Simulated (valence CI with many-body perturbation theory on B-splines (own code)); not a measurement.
# E1 line list for Fm93+

Method: relativistic CI+MBPT: five valence electrons over a frozen Dirac-Fock core [He], radial functions for each j: 11 s, 11 p, 10 d, 8 f, 5 g, 2 h, with the one-electron correlation potential Σ1, the two-electron term Σ2, the three-electron term Σ3, Breit, model QED; selected CI, second order for the rest, scaled by the run's own slope (own B-spline code, finite nucleus).

No measured spectrum was set against this ion. As an estimate, large intervals hold to a few tenths of a per cent, small ones and those within an open d or f shell to about a per cent. Among the levels kept, up to 7700 cm⁻¹ of a level comes from second order outside the variational space, and about a tenth of that is noise between levels of different J, which matters for small intervals.

Lines 1 to 50 of 600 in falling wavelength, among levels below 29127 eV, chosen from the strongest by gf and those to the six lowest levels. Wavelengths and rates use the calculated energies. Electric multipoles are in the length gauge, E1 and E2 with the static RPA response of the core. Weak lines are less certain than strong ones. Lines between different terms over intervals too small for the method are left out, as are lines whose strength nearly cancels. The highest levels of a list are the least certain.

Levels are named by their leading jj configuration (3d3/2^4 stands for four electrons in 3d with j = 3/2), which in mixed levels can hold well under half, so a name can repeat and another be missing. Letters in brackets count levels of one name in rising energy.

| λ vac (nm) | Upper | Lower | A (s⁻¹) | log gf | Branch % |
| --- | --- | --- | --- | --- | --- |
| 139.1 | (2s^2 2p1/2^2 6h11/2) J=11/2 | (2s^2 2p1/2^2 6g9/2) J=9/2 | 3.42e+07 | -0.92 | 0.0 |
| 95.33 | (2s^2 2p1/2^2 6d3/2) J=3/2 | (2s^2 2p1/2^2 6p3/2) J=3/2 | 4.23e+07 | -1.64 | 0.0 |
| 91.59 | (2s^2 2p1/2^2 6h9/2) J=9/2 | (2s^2 2p1/2^2 6g7/2) J=7/2 | 1.17e+08 | -0.83 | 0.0 |
| 86.59 | (2s^2 2p1/2^2 6g9/2) J=9/2 | (2s^2 2p1/2^2 6f7/2) J=7/2 | 2.51e+08 | -0.55 | 0.0 |
| 64.37 | (2s^2 2p1/2^2 6p1/2) J=1/2 | (2s^2 2p1/2^2 6s) J=1/2 | 6.61e+08 | -1.09 | 0.0 |
| 51.44 | (2s^2 2p1/2^2 6g7/2) J=7/2 | (2s^2 2p1/2^2 6f5/2) J=5/2 | 1.15e+09 | -0.44 | 0.0 |
| 50.97 | (2s^2 2p1/2^2 5g9/2) J=9/2 | (2s^2 2p1/2^2 5f7/2) J=7/2 | 3.85e+08 | -0.82 | 0.0 |
| 42.07 | (2s^2 2p1/2^2 6f7/2) J=7/2 | (2s^2 2p1/2^2 6d5/2) J=5/2 | 2.83e+09 | -0.22 | 0.0 |
| 36.39 | (2s^2 2p1/2^2 5p1/2) J=1/2 | (2s^2 2p1/2^2 5s) J=1/2 | 1.67e+09 | -1.18 | 0.0 |
| 30.27 | (2s^2 2p1/2^2 5g7/2) J=7/2 | (2s^2 2p1/2^2 5f5/2) J=5/2 | 1.77e+09 | -0.71 | 0.0 |
| 24.30 | (2s^2 2p1/2^2 5f7/2) J=7/2 | (2s^2 2p1/2^2 5d5/2) J=5/2 | 6.05e+09 | -0.37 | 0.0 |
| 21.23 | (2s^2 2p1/2^2 6f5/2) J=5/2 | (2s^2 2p1/2^2 6d3/2) J=3/2 | 2.05e+10 | -0.08 | 0.0 |
| 19.01 | (2s^2 2p1/2^2 6d5/2) J=5/2 | (2s^2 2p1/2^2 6p3/2) J=3/2 | 3.32e+10 | 0.03 | 0.0 |
| 18.07 | (2s^2 2p1/2^2 4p1/2) J=1/2 | (2s^2 2p1/2^2 4s) J=1/2 | 5.12e+09 | -1.30 | 0.0 |
| 12.76 | (2s^2 2p1/2^2 4f7/2) J=7/2 | (2s^2 2p1/2^2 4d5/2) J=5/2 | 1.16e+10 | -0.65 | 0.0 |
| 12.20 | (2s^2 2p1/2^2 5f5/2) J=5/2 | (2s^2 2p1/2^2 5d3/2) J=3/2 | 4.43e+10 | -0.23 | 0.0 |
| 10.95 | (2s^2 2p1/2^2 5d5/2) J=5/2 | (2s^2 2p1/2^2 5p3/2) J=3/2 | 7.88e+10 | -0.07 | 0.0 |
| 9.863 | (2s 2p1/2 2p3/2^2 3p1/2) J=7/2 | (2s 2p1/2 2p3/2^2 3s) J=5/2 [b] | 4.33e+09 | -1.30 | 0.0 |
| 9.016 | (2s 2p1/2^2 2p3/2 3p1/2) J=5/2 | (2s 2p1/2^2 2p3/2 3s) J=3/2 [a] | 5.38e+09 | -1.40 | 0.0 |
| 9.000 | (2s 2p1/2 2p3/2^2 3p1/2) J=5/2 [a] | (2s 2p1/2 2p3/2^2 3s) J=3/2 [a] | 4.32e+09 | -1.50 | 0.0 |
| 8.573 | (2s 2p1/2 2p3/2^2 3p1/2) J=3/2 [b] | (2s 2p1/2 2p3/2^2 3s) J=3/2 [d] | 4.90e+09 | -1.67 | 0.0 |
| 8.567 | (2s 2p1/2 2p3/2^2 3p1/2) J=5/2 [c] | (2s 2p1/2 2p3/2^2 3s) J=5/2 [c] | 5.32e+09 | -1.45 | 0.0 |
| 8.069 | (2s 2p1/2^2 2p3/2 3p1/2) J=1/2 | (2s 2p1/2^2 2p3/2 3s) J=3/2 [b] | 1.27e+10 | -1.61 | 0.0 |
| 8.054 | (2s^2 2p1/2 2p3/2 3p1/2) J=5/2 | (2s^2 2p1/2 2p3/2 3s) J=3/2 [b] | 7.75e+09 | -1.34 | 0.0 |
| 8.025 | (2s 2p1/2^2 2p3/2 3p1/2) J=3/2 [b] | (2s 2p1/2^2 2p3/2 3s) J=3/2 [b] | 8.13e+09 | -1.50 | 0.0 |
| 7.812 | (2s 2p1/2 2p3/2^2 3p1/2) J=5/2 [c] | (2s 2p1/2 2p3/2^2 3s) J=3/2 [c] | 7.42e+09 | -1.39 | 0.0 |
| 7.458 | (2s^2 2p1/2 2p3/2 3p1/2) J=5/2 | (2s^2 2p1/2 2p3/2 3s) J=5/2 | 8.89e+09 | -1.35 | 0.1 |
| 7.420 | (2s 2p1/2 2p3/2^2 3p1/2) J=3/2 [c] | (2s 2p1/2 2p3/2^2 3s) J=3/2 [b] | 1.05e+10 | -1.46 | 0.0 |
| 7.361 | (2s^2 2p1/2 2p3/2 3p1/2) J=1/2 | (2s^2 2p1/2 2p3/2 3s) J=3/2 [a] | 1.69e+10 | -1.56 | 0.1 |
| 7.341 | (2s 2p1/2 2p3/2^2 3p1/2) J=1/2 [a] | (2s 2p1/2 2p3/2^2 3s) J=1/2 [a] | 1.75e+10 | -1.55 | 0.0 |
| 7.179 | (2s 2p1/2^2 2p3/2 3p1/2) J=3/2 [b] | (2s 2p1/2^2 2p3/2 3s) J=1/2 | 9.97e+09 | -1.51 | 0.0 |
| 7.174 | (2s^2 2p1/2 2p3/2 3p1/2) J=3/2 [a] | (2s^2 2p1/2 2p3/2 3s) J=3/2 [a] | 9.31e+09 | -1.54 | 0.1 |
| 7.144 | (2s 2p1/2 2p3/2^2 3p1/2) J=7/2 | (2s 2p1/2 2p3/2^2 3s) J=7/2 | 9.69e+09 | -1.23 | 0.0 |
| 7.122 | (2s^2 2p1/2^2 3p1/2) J=1/2 | (2s^2 2p1/2^2 3s) J=1/2 | 2.25e+10 | -1.47 | 0.1 |
| 7.067 | (2s 2p1/2 2p3/2^2 3p1/2) J=3/2 [a] | (2s 2p1/2 2p3/2^2 3s) J=5/2 [a] | 1.80e+10 | -1.27 | 0.0 |
| 6.776 | (2s^2 2p3/2^2 3p1/2) J=5/2 | (2s^2 2p3/2^2 3s) J=3/2 | 1.39e+10 | -1.24 | 0.0 |
| 6.702 | (2s 2p1/2^2 2p3/2 3p1/2) J=5/2 | (2s 2p1/2^2 2p3/2 3s) J=5/2 | 1.33e+10 | -1.27 | 0.0 |
| 6.629 | (2s 2p1/2 2p3/2^2 3p1/2) J=5/2 [a] | (2s 2p1/2 2p3/2^2 3s) J=5/2 [a] | 1.15e+10 | -1.34 | 0.0 |
| 6.574 | (2s 2p1/2^2 2p3/2 3p1/2) J=3/2 [a] | (2s 2p1/2^2 2p3/2 3s) J=5/2 | 2.33e+10 | -1.22 | 0.0 |
| 6.428 | (2s^2 2p1/2^2 4f5/2) J=5/2 | (2s^2 2p1/2^2 4d3/2) J=3/2 | 8.39e+10 | -0.51 | 0.0 |
| 6.399 | (2s^2 2p3/2^2 3p1/2) J=1/2 | (2s^2 2p3/2^2 3s) J=1/2 | 3.08e+10 | -1.42 | 0.1 |
| 6.185 | (2s^2 2p3/2^2 3p1/2) J=5/2 | (2s^2 2p3/2^2 3s) J=5/2 | 1.58e+10 | -1.26 | 0.1 |
| 6.159 | (2s^2 2p3/2^2 3p1/2) J=3/2 | (2s^2 2p3/2^2 3s) J=5/2 | 2.75e+10 | -1.20 | 0.1 |
| 6.043 | (2s 2p1/2 2p3/2^2 3p1/2) J=5/2 [b] | (2s 2p1/2 2p3/2^2 3s) J=5/2 [b] | 7.63e+09 | -1.60 | 0.0 |
| 5.547 | (2s^2 2p1/2^2 4d5/2) J=5/2 | (2s^2 2p1/2^2 4p3/2) J=3/2 | 2.19e+11 | -0.22 | 0.0 |
| 5.518 | (2s^2 2p1/2^2 6d3/2) J=3/2 | (2s^2 2p1/2^2 6p1/2) J=1/2 | 1.05e+12 | 0.28 | 0.3 |
| 5.368 | (2s^2 2p1/2^2 6p3/2) J=3/2 | (2s^2 2p1/2^2 6s) J=1/2 | 1.17e+12 | 0.31 | 1.1 |
| 5.283 | (2s 2p1/2 2p3/2^2 3p1/2) J=3/2 [d] | (2s 2p1/2 2p3/2^2 3s) J=5/2 [c] | 2.85e+10 | -1.32 | 0.0 |
| 4.986 | (2s 2p1/2 2p3/2^2 3p1/2) J=3/2 [d] | (2s 2p1/2 2p3/2^2 3s) J=3/2 [c] | 1.83e+10 | -1.56 | 0.0 |
| 4.942 | (2s^2 2p1/2 2p3/2 3p1/2) J=3/2 [b] | (2s^2 2p1/2 2p3/2 3s) J=5/2 | 4.03e+10 | -1.23 | 0.2 |

The calculation behind this took 2.2 min on one thread of Arm Neoverse V1. The host was shared, so the time is rough.
